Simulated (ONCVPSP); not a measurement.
Building the ONCV potential for curium (Cm) (LDA (Perdew-Wang 92), fully relativistic).

- Element: curium (Cm)
- Generator: ONCVPSP 4.0.1
- Type: optimised norm-conserving Vanderbilt (ONCV)
- Functional: LDA (Perdew-Wang 92)
- Relativity: fully relativistic
- Frozen core: [Xe] 4f14 5d10
- Valence charge: 18
- Reference configuration: 5f7 6s2 6p6 6d1 (charge +2)
- Partial waves: 6s: rc 1.55 bohr, ncon 5, nbas 9, qcut 3.4 1/bohr, 3 projectors, debl 0.7 Ha; 6p: rc 1.70 bohr, ncon 4, nbas 7, qcut 4.2 1/bohr, 1 projector; 6d: rc 2.95 bohr, ncon 3, nbas 7, qcut 5.7 1/bohr, 2 projectors, debl 1.7 Ha; 5f: rc 1.50 bohr, ncon 5, nbas 9, qcut 13.2 1/bohr, 2 projectors, debl 1.7 Ha
- Local potential: polynomial inside 1.05 bohr (lpopt 5, dvloc0 4 Ha)
- Core correction: Teter function fitted to the true core (icmod 2), fcfact 0.6

Open shells are filled in proportion to 2j + 1.

In the s channel the program set the typed energies aside and used -2.570, 0.250, 0.950 Ha.

All-electron outer shells of the reference configuration (LDA (PZ), scalar-relativistic, ld1.x):

| shell | level (eV) | outermost node (bohr) | outermost maximum (bohr) |
| --- | --- | --- | --- |
| 6s | -70.31 | 0.71 | 1.23 |
| 6p | -40.05 | 0.82 | 1.49 |
| 5f | -20.89 | 0.40 | 0.91 |
| 6d | -14.80 | 0.98 | 2.14 |

(1) Estimate the cutoffs (Ha) at which the residual kinetic energy of the hardest occupied pseudo-wave falls to 1 and 0.1 mHa per electron.

(2) What does a ghost test show?

(3) Which valence shell sets the plane-wave cutoff?

Results:

(1) 91 Ha and 102 Ha.

(2) Ghosts flagged at negative energy: s at -25474.1 eV, p3/2 at -124.4 eV, p1/2 at -78.9 eV, s at -31.3 eV; GHOST(+) flagged for d5/2 at 65.7 eV, d3/2 at 75.5 eV. A true bound ghost makes a file unfit for plane-wave use.

(3) 6s: 91 Ha for 1 mHa per electron, against 61 Ha for 5f.

Its largest configuration-test error is -7.5 meV (5f7 6s2 6p6 6d0). 1 of 4 tests not solved or not reliable.

Run time: the ONCVPSP run behind this took 16 s on one thread (processor not recorded).
